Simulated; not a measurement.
**Molecular dynamics of CH9FOSi2**

The input (input.yaml):

```yaml
crystal:
  periodic: [false, false, false]
  atoms:
    - { symbol: Si, position_ang: [-0.2872, 0.7453, 0.4637] }
    - { symbol: O, position_ang: [0.103, -0.6437, -1.0142] }
    - { symbol: C, position_ang: [-0.6146, -0.5768, -2.2054] }
    - { symbol: H, position_ang: [-1.743, 0.43, 0.3874] }
    - { symbol: H, position_ang: [-0.3024, 2.1141, -0.0489] }
    - { symbol: Si, position_ang: [0.5083, -0.1737, 2.4177] }
    - { symbol: H, position_ang: [1.1841, 0.0209, -0.9365] }
    - { symbol: F, position_ang: [1.5958, 0.888, -0.2109] }
    - { symbol: H, position_ang: [-0.5511, 0.4097, -2.6706] }
    - { symbol: H, position_ang: [-0.2248, -1.325, -2.8993] }
    - { symbol: H, position_ang: [-1.6633, -0.7961, -2.0019] }
    - { symbol: H, position_ang: [0.6541, 0.9017, 3.4047] }
    - { symbol: H, position_ang: [1.7935, -0.8698, 2.325] }
    - { symbol: H, position_ang: [-0.4525, -1.1246, 2.9893] }
magnetization:
  spin_polarized: true
basis:
  gaussian: { orbitals: STO-3G }
hamiltonian:
  xc: hf
md:
  timestep: 0.5
  n_steps: 150
  ensemble: nve
  temperature: 100.0
  initial_velocities: maxwell_boltzmann
  seed: 139024
```

Launched with:

```bash
$ dft run input.yaml --threads 1 --pin off --max-ram 2048MiB --backend cpu --events-out ev --progress --plain --runs-dir out
```

It starts from a rough guess of a transition structure, not a stationary point.

Output, in part (one step line in 2, the closing report, with atoms numbered from 0):

```
md step     0: t =     0.00 fs  T =   100.0 K  F+E_penalty+E_count = -21378.13743108 eV  E_kin = 0.155112 eV  conserved = -21377.98231908 eV  (35 SCF iters)
md step     2: t =     1.00 fs  T =   167.4 K  F+E_penalty+E_count = -21378.24272708 eV  E_kin = 0.259696 eV  conserved = -21377.98303099 eV  (29 SCF iters)
md step     4: t =     2.00 fs  T =   297.0 K  F+E_penalty+E_count = -21378.44513129 eV  E_kin = 0.460707 eV  conserved = -21377.98442407 eV  (28 SCF iters)
md step     6: t =     3.00 fs  T =   434.3 K  F+E_penalty+E_count = -21378.66021199 eV  E_kin = 0.673684 eV  conserved = -21377.98652756 eV  (28 SCF iters)
md step     8: t =     4.00 fs  T =   503.8 K  F+E_penalty+E_count = -21378.77033426 eV  E_kin = 0.781408 eV  conserved = -21377.98892631 eV  (28 SCF iters)
md step    10: t =     5.00 fs  T =   454.1 K  F+E_penalty+E_count = -21378.69030333 eV  E_kin = 0.704346 eV  conserved = -21377.98595778 eV  (27 SCF iters)
md step    12: t =     6.00 fs  T =   433.7 K  F+E_penalty+E_count = -21378.65236716 eV  E_kin = 0.672796 eV  conserved = -21377.97957091 eV  (28 SCF iters)
md step    14: t =     7.00 fs  T =   623.9 K  F+E_penalty+E_count = -21378.95477508 eV  E_kin = 0.967721 eV  conserved = -21377.98705363 eV  (26 SCF iters)
md step    16: t =     8.00 fs  T =   799.7 K  F+E_penalty+E_count = -21379.23132476 eV  E_kin = 1.240444 eV  conserved = -21377.99088038 eV  (26 SCF iters)
md step    18: t =     9.00 fs  T =   786.9 K  F+E_penalty+E_count = -21379.20840629 eV  E_kin = 1.220586 eV  conserved = -21377.98782050 eV  (26 SCF iters)
md step    20: t =    10.00 fs  T =   664.9 K  F+E_penalty+E_count = -21379.01572651 eV  E_kin = 1.031303 eV  conserved = -21377.98442392 eV  (26 SCF iters)
md step    22: t =    11.00 fs  T =   562.3 K  F+E_penalty+E_count = -21378.85450231 eV  E_kin = 0.872168 eV  conserved = -21377.98233400 eV  (27 SCF iters)
md step    24: t =    12.00 fs  T =   562.8 K  F+E_penalty+E_count = -21378.85512157 eV  E_kin = 0.872918 eV  conserved = -21377.98220349 eV  (28 SCF iters)
md step    26: t =    13.00 fs  T =   671.7 K  F+E_penalty+E_count = -21379.02617003 eV  E_kin = 1.041885 eV  conserved = -21377.98428503 eV  (27 SCF iters)
md step    28: t =    14.00 fs  T =   806.5 K  F+E_penalty+E_count = -21379.23948777 eV  E_kin = 1.251004 eV  conserved = -21377.98848359 eV  (25 SCF iters)
md step    30: t =    15.00 fs  T =   817.6 K  F+E_penalty+E_count = -21379.25999859 eV  E_kin = 1.268133 eV  conserved = -21377.99186582 eV  (25 SCF iters)
md step    32: t =    16.00 fs  T =   645.2 K  F+E_penalty+E_count = -21378.98487743 eV  E_kin = 1.000809 eV  conserved = -21377.98406800 eV  (25 SCF iters)
md step    34: t =    17.00 fs  T =   574.8 K  F+E_penalty+E_count = -21378.87192147 eV  E_kin = 0.891521 eV  conserved = -21377.98039998 eV  (25 SCF iters)
md step    36: t =    18.00 fs  T =   709.3 K  F+E_penalty+E_count = -21379.09069697 eV  E_kin = 1.100277 eV  conserved = -21377.99041973 eV  (25 SCF iters)
md step    38: t =    19.00 fs  T =   736.3 K  F+E_penalty+E_count = -21379.13194451 eV  E_kin = 1.142018 eV  conserved = -21377.98992666 eV  (24 SCF iters)
md step    40: t =    20.00 fs  T =   606.3 K  F+E_penalty+E_count = -21378.92664264 eV  E_kin = 0.940472 eV  conserved = -21377.98617095 eV  (25 SCF iters)
md step    42: t =    21.00 fs  T =   445.9 K  F+E_penalty+E_count = -21378.67513631 eV  E_kin = 0.691699 eV  conserved = -21377.98343722 eV  (26 SCF iters)
md step    44: t =    22.00 fs  T =   365.1 K  F+E_penalty+E_count = -21378.54832216 eV  E_kin = 0.566264 eV  conserved = -21377.98205817 eV  (25 SCF iters)
md step    46: t =    23.00 fs  T =   414.0 K  F+E_penalty+E_count = -21378.62592783 eV  E_kin = 0.642203 eV  conserved = -21377.98372485 eV  (25 SCF iters)
md step    48: t =    24.00 fs  T =   521.3 K  F+E_penalty+E_count = -21378.79870355 eV  E_kin = 0.808536 eV  conserved = -21377.99016718 eV  (25 SCF iters)
md step    50: t =    25.00 fs  T =   499.2 K  F+E_penalty+E_count = -21378.76339540 eV  E_kin = 0.774360 eV  conserved = -21377.98903552 eV  (24 SCF iters)
md step    52: t =    26.00 fs  T =   482.2 K  F+E_penalty+E_count = -21378.72504152 eV  E_kin = 0.748011 eV  conserved = -21377.97703091 eV  (25 SCF iters)
md step    54: t =    27.00 fs  T =   762.0 K  F+E_penalty+E_count = -21379.17498974 eV  E_kin = 1.181979 eV  conserved = -21377.99301041 eV  (24 SCF iters)
md step    56: t =    28.00 fs  T =   904.5 K  F+E_penalty+E_count = -21379.39600078 eV  E_kin = 1.403043 eV  conserved = -21377.99295744 eV  (24 SCF iters)
md step    58: t =    29.00 fs  T =   812.9 K  F+E_penalty+E_count = -21379.24557054 eV  E_kin = 1.260931 eV  conserved = -21377.98463940 eV  (25 SCF iters)
md step    60: t =    30.00 fs  T =   759.1 K  F+E_penalty+E_count = -21379.15879227 eV  E_kin = 1.177447 eV  conserved = -21377.98134502 eV  (26 SCF iters)
md step    62: t =    31.00 fs  T =   875.7 K  F+E_penalty+E_count = -21379.34190650 eV  E_kin = 1.358343 eV  conserved = -21377.98356391 eV  (25 SCF iters)
md step    64: t =    32.00 fs  T =  1069.1 K  F+E_penalty+E_count = -21379.65004270 eV  E_kin = 1.658364 eV  conserved = -21377.99167897 eV  (25 SCF iters)
md step    66: t =    33.00 fs  T =  1049.6 K  F+E_penalty+E_count = -21379.62521419 eV  E_kin = 1.628111 eV  conserved = -21377.99710301 eV  (25 SCF iters)
md step    68: t =    34.00 fs  T =   781.9 K  F+E_penalty+E_count = -21379.18887536 eV  E_kin = 1.212756 eV  conserved = -21377.97611904 eV  (25 SCF iters)
md step    70: t =    35.00 fs  T =   858.2 K  F+E_penalty+E_count = -21379.31935809 eV  E_kin = 1.331191 eV  conserved = -21377.98816666 eV  (26 SCF iters)
md step    72: t =    36.00 fs  T =   996.7 K  F+E_penalty+E_count = -21379.54067585 eV  E_kin = 1.546064 eV  conserved = -21377.99461154 eV  (26 SCF iters)
md step    74: t =    37.00 fs  T =   883.2 K  F+E_penalty+E_count = -21379.35534011 eV  E_kin = 1.370024 eV  conserved = -21377.98531634 eV  (27 SCF iters)
md step    76: t =    38.00 fs  T =   780.8 K  F+E_penalty+E_count = -21379.19251913 eV  E_kin = 1.211062 eV  conserved = -21377.98145699 eV  (28 SCF iters)
md step    78: t =    39.00 fs  T =   849.0 K  F+E_penalty+E_count = -21379.29995843 eV  E_kin = 1.316857 eV  conserved = -21377.98310150 eV  (27 SCF iters)
md step    80: t =    40.00 fs  T =  1015.9 K  F+E_penalty+E_count = -21379.56730070 eV  E_kin = 1.575742 eV  conserved = -21377.99155874 eV  (25 SCF iters)
md step    82: t =    41.00 fs  T =   996.5 K  F+E_penalty+E_count = -21379.54063058 eV  E_kin = 1.545652 eV  conserved = -21377.99497906 eV  (26 SCF iters)
md step    84: t =    42.00 fs  T =   839.7 K  F+E_penalty+E_count = -21379.27633141 eV  E_kin = 1.302532 eV  conserved = -21377.97379960 eV  (26 SCF iters)
md step    86: t =    43.00 fs  T =  1087.0 K  F+E_penalty+E_count = -21379.67988767 eV  E_kin = 1.686082 eV  conserved = -21377.99380574 eV  (26 SCF iters)
md step    88: t =    44.00 fs  T =  1231.6 K  F+E_penalty+E_count = -21379.90601148 eV  E_kin = 1.910403 eV  conserved = -21377.99560829 eV  (26 SCF iters)
md step    90: t =    45.00 fs  T =  1065.9 K  F+E_penalty+E_count = -21379.63797039 eV  E_kin = 1.653369 eV  conserved = -21377.98460098 eV  (27 SCF iters)
md step    92: t =    46.00 fs  T =   941.2 K  F+E_penalty+E_count = -21379.44020569 eV  E_kin = 1.459985 eV  conserved = -21377.98022059 eV  (28 SCF iters)
md step    94: t =    47.00 fs  T =  1035.6 K  F+E_penalty+E_count = -21379.58959192 eV  E_kin = 1.606282 eV  conserved = -21377.98330990 eV  (27 SCF iters)
md step    96: t =    48.00 fs  T =  1217.1 K  F+E_penalty+E_count = -21379.88266579 eV  E_kin = 1.887938 eV  conserved = -21377.99472772 eV  (26 SCF iters)
md step    98: t =    49.00 fs  T =  1141.8 K  F+E_penalty+E_count = -21379.76219707 eV  E_kin = 1.771142 eV  conserved = -21377.99105480 eV  (26 SCF iters)
md step   100: t =    50.00 fs  T =  1051.7 K  F+E_penalty+E_count = -21379.60721896 eV  E_kin = 1.631238 eV  conserved = -21377.97598145 eV  (25 SCF iters)
md step   102: t =    51.00 fs  T =  1298.0 K  F+E_penalty+E_count = -21380.01134984 eV  E_kin = 2.013298 eV  conserved = -21377.99805191 eV  (26 SCF iters)
md step   104: t =    52.00 fs  T =  1291.8 K  F+E_penalty+E_count = -21379.99407141 eV  E_kin = 2.003684 eV  conserved = -21377.99038732 eV  (26 SCF iters)
md step   106: t =    53.00 fs  T =  1135.9 K  F+E_penalty+E_count = -21379.74297052 eV  E_kin = 1.761950 eV  conserved = -21377.98102057 eV  (27 SCF iters)
md step   108: t =    54.00 fs  T =  1163.9 K  F+E_penalty+E_count = -21379.78655148 eV  E_kin = 1.805289 eV  conserved = -21377.98126204 eV  (28 SCF iters)
md step   110: t =    55.00 fs  T =  1372.4 K  F+E_penalty+E_count = -21380.11845058 eV  E_kin = 2.128748 eV  conserved = -21377.98970302 eV  (26 SCF iters)
md step   112: t =    56.00 fs  T =  1441.1 K  F+E_penalty+E_count = -21380.23558839 eV  E_kin = 2.235384 eV  conserved = -21378.00020405 eV  (25 SCF iters)
md step   114: t =    57.00 fs  T =  1137.5 K  F+E_penalty+E_count = -21379.74546784 eV  E_kin = 1.764378 eV  conserved = -21377.98108953 eV  (25 SCF iters)
md step   116: t =    58.00 fs  T =  1065.4 K  F+E_penalty+E_count = -21379.63618852 eV  E_kin = 1.652613 eV  conserved = -21377.98357511 eV  (25 SCF iters)
md step   118: t =    59.00 fs  T =  1184.3 K  F+E_penalty+E_count = -21379.83407779 eV  E_kin = 1.836975 eV  conserved = -21377.99710306 eV  (25 SCF iters)
md step   120: t =    60.00 fs  T =  1022.0 K  F+E_penalty+E_count = -21379.57126146 eV  E_kin = 1.585316 eV  conserved = -21377.98594497 eV  (28 SCF iters)
md step   122: t =    61.00 fs  T =   859.8 K  F+E_penalty+E_count = -21379.31404140 eV  E_kin = 1.333577 eV  conserved = -21377.98046453 eV  (28 SCF iters)
md step   124: t =    62.00 fs  T =   915.3 K  F+E_penalty+E_count = -21379.40272806 eV  E_kin = 1.419739 eV  conserved = -21377.98298894 eV  (26 SCF iters)
md step   126: t =    63.00 fs  T =  1086.2 K  F+E_penalty+E_count = -21379.67792066 eV  E_kin = 1.684769 eV  conserved = -21377.99315118 eV  (25 SCF iters)
md step   128: t =    64.00 fs  T =  1034.7 K  F+E_penalty+E_count = -21379.59976162 eV  E_kin = 1.604957 eV  conserved = -21377.99480413 eV  (25 SCF iters)
md step   130: t =    65.00 fs  T =   871.2 K  F+E_penalty+E_count = -21379.32394698 eV  E_kin = 1.351395 eV  conserved = -21377.97255181 eV  (25 SCF iters)
md step   132: t =    66.00 fs  T =  1153.4 K  F+E_penalty+E_count = -21379.78460306 eV  E_kin = 1.789077 eV  conserved = -21377.99552593 eV  (25 SCF iters)
md step   134: t =    67.00 fs  T =  1294.2 K  F+E_penalty+E_count = -21380.00273181 eV  E_kin = 2.007387 eV  conserved = -21377.99534437 eV  (26 SCF iters)
md step   136: t =    68.00 fs  T =  1134.0 K  F+E_penalty+E_count = -21379.74318284 eV  E_kin = 1.758958 eV  conserved = -21377.98422434 eV  (26 SCF iters)
md step   138: t =    69.00 fs  T =  1038.5 K  F+E_penalty+E_count = -21379.59149330 eV  E_kin = 1.610900 eV  conserved = -21377.98059341 eV  (28 SCF iters)
md step   140: t =    70.00 fs  T =  1153.8 K  F+E_penalty+E_count = -21379.77527572 eV  E_kin = 1.789732 eV  conserved = -21377.98554386 eV  (26 SCF iters)
md step   142: t =    71.00 fs  T =  1282.0 K  F+E_penalty+E_count = -21379.98588879 eV  E_kin = 1.988584 eV  conserved = -21377.99730438 eV  (25 SCF iters)
md step   144: t =    72.00 fs  T =  1117.0 K  F+E_penalty+E_count = -21379.71777562 eV  E_kin = 1.732660 eV  conserved = -21377.98511583 eV  (25 SCF iters)
md step   146: t =    73.00 fs  T =  1100.7 K  F+E_penalty+E_count = -21379.68819150 eV  E_kin = 1.707278 eV  conserved = -21377.98091352 eV  (26 SCF iters)
md step   148: t =    74.00 fs  T =  1319.5 K  F+E_penalty+E_count = -21380.04640504 eV  E_kin = 2.046665 eV  conserved = -21377.99974002 eV  (25 SCF iters)
md step   150: t =    75.00 fs  T =  1197.2 K  F+E_penalty+E_count = -21379.84510636 eV  E_kin = 1.857039 eV  conserved = -21377.98806697 eV  (41 SCF iters)
Total energy: -21379.84510636 eV, -785.6948158793 hartree
Atom 0 at    -0.698988     0.436066     0.408707 Å, force     2.016382    -1.290652    -1.824656 eV/Å
Atom 1 at    -0.005668    -0.431935    -0.998512 Å, force     1.473506     1.478681     4.475053 eV/Å
Atom 2 at    -0.981263    -0.614446    -1.941433 Å, force    -2.661140     0.164257    -1.104222 eV/Å
Atom 3 at    -2.066408     0.198351     0.484162 Å, force    -1.084634    -0.373579    -0.006314 eV/Å
Atom 4 at    -0.561774     1.787404     0.025135 Å, force     0.103392     0.541665     0.300632 eV/Å
Atom 5 at     0.385872    -0.140132     2.302127 Å, force    -0.394789     1.033124    -1.147364 eV/Å
Atom 6 at     2.373209     0.280350    -0.582425 Å, force     1.474751     3.533708     1.511666 eV/Å
Atom 7 at     2.749458     1.150555    -0.186810 Å, force    -1.537967    -3.559996    -1.620188 eV/Å
Atom 8 at    -1.363142     0.356127    -2.339912 Å, force     0.212277    -0.913671    -0.260472 eV/Å
Atom 9 at    -0.606922    -1.254912    -2.732318 Å, force     0.122707     0.080782    -0.676364 eV/Å
Atom 10 at    -1.834763    -1.137470    -1.489561 Å, force    -0.346433    -0.024778    -0.583873 eV/Å
Atom 11 at     0.215643     0.895504     3.220924 Å, force    -0.099269     0.586396     0.680914 eV/Å
Atom 12 at     1.721976    -0.209537     1.959535 Å, force     1.372687    -0.086830    -0.112810 eV/Å
Atom 13 at     0.051275    -1.335397     2.907601 Å, force    -0.651469    -1.169107     0.367996 eV/Å
Dipole moment:    -0.341131    -0.146355     0.129943 e Å
```

All steps were run. The conserved energy stayed within 1.3 meV per atom of its start (net change -0.41 meV per atom), so the integration is sound. The system heated up, since it started high on the potential surface and ran downhill. A run of 0.075 ps of so small a system gives no equilibrium averages. The orbitals stay closed-shell, which can raise the energy where a bond breaks towards radicals; this wasn't checked here. Limits of this set-up: minimal basis.

The step under study would form Si1–F8, O2–H7 and break Si1–O2, H7–F8. These pairs go: Si1–F8 2.01 → 3.57 Å, O2–H7 1.27 → 2.52 Å, Si1–O2 2.07 → 1.79 Å, H7–F8 1.20 → 1.03 Å. In the last frame they stand as before the step (other bonds may differ from the relaxed reactants and products). It ends as CH8OSi2 + FH. Pairs count as bonded within 1.25 times the sum of covalent radii (0.12 Å more for H–H).

Last frame:

```xyz
14
Properties=species:S:1:pos:R:3
Si -0.699 0.436 0.409
O -0.006 -0.432 -0.999
C -0.981 -0.614 -1.941
H -2.066 0.198 0.484
H -0.562 1.787 0.025
Si 0.386 -0.140 2.302
H 2.373 0.280 -0.582
F 2.749 1.151 -0.187
H -1.363 0.356 -2.340
H -0.607 -1.255 -2.732
H -1.835 -1.137 -1.490
H 0.216 0.895 3.221
H 1.722 -0.209 1.960
H 0.051 -1.335 2.908
```

Time of the run: 2.9 min on 1 thread of Arm Neoverse V1 (shared host), peak memory 0.11 GiB.
